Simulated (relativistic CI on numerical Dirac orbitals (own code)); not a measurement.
# Lr27+: q coefficients and field-shift factors

Computed by Dirac-Coulomb-Breit CI, orbitals from a KLI potential per configuration, derivatives by finite differences, unscaled Slater integrals, QED left out (own radial code, finite nucleus).

Configuration list (outside the closed core [Kr] 4d10 4f14): 5s2.5p6.5d8, 5s2.5p6.5d7.5f, 5s2.5p5.5d9, 5s2.5p4.5d10, 5s2.5p6.5d7.6s, 5s.5p6.5d9, 5s2.5p6.5d7.6p, 5s2.5p6.5d6.6s2. Levels of other configurations are missing.

With x = (α/α₀)² − 1 an excitation energy changes as ω = ω₀ + qx; K = 2q/ω₀ is the relative enhancement. Terms are leading LS components, so labels can repeat. The field-shift factor is F = δν/δ⟨r²⟩ for the transition from the lowest level.

Lowest level 5s2.5p6.5d8 3F_4.

```csv
Level,ω₀ (cm⁻¹),q (cm⁻¹),K,F (GHz/fm²)
5s2.5p6.5d8 1D_2,17983,-895.8,-0.0996,1.44
5s2.5p6.5d8 3P_0,60800,2755,0.0906,5.31
5s2.5p6.5d8 3F_3,165920,173300,2.09,37.9
5s2.5p6.5d8 3P_2,186475,174300,1.87,39.7
5s2.5p6.5d8 3P_1,195854,173900,1.78,41.7
5s2.5p6.5d8 1G_4,201646,171500,1.7,40.5
5s2.5p6.5d8 3F_2,348664,347700,1.99,75.9
5s2.5p6.5d8 1S_0,402724,347600,1.73,78.7
5s2.5p5.5d9 1D°_2,1256174,187300,0.298,140
5s2.5p5.5d9 3F°_4,1258787,202700,0.322,141
5s2.5p5.5d9 3D°_3,1260491,129500,0.206,135
5s2.5p6.5d7.5f 3G°_4,1281472,5063,0.0079,128
5s2.5p6.5d7.5f 5G°_5,1284358,-2562,-0.00399,128
5s2.5p6.5d7.5f 3P°_2,1293045,-5416,-0.00838,128
5s2.5p6.5d7.5f 5G°_6,1298270,-56.22,-8.66e-05,130
5s2.5p6.5d7.5f 3D°_1,1300101,51760,0.0796,132
5s2.5p6.5d7.5f 3F°_2,1304026,3293,0.00505,129
5s2.5p6.5d7.5f 3I°_7,1305205,-9052,-0.0139,128
5s2.5p6.5d7.5f 3F°_3,1306961,40030,0.0612,134
5s2.5p6.5d7.5f 3G°_4,1314716,-5584,-0.00849,129
5s2.5p6.5d7.5f 3F°_3,1320697,-3495,-0.00529,130
5s2.5p6.5d7.5f 3H°_6,1328347,18940,0.0285,138
5s2.5p6.5d7.5f 5I°_8,1331429,22710,0.0341,140
```

At this charge energies of transitions that change n are usually good to better than 1 %, and those within a shell (Δn = 0) to a few per cent. Terms inside the open d or f shell come out 10 to 20 % too wide with unscaled integrals.
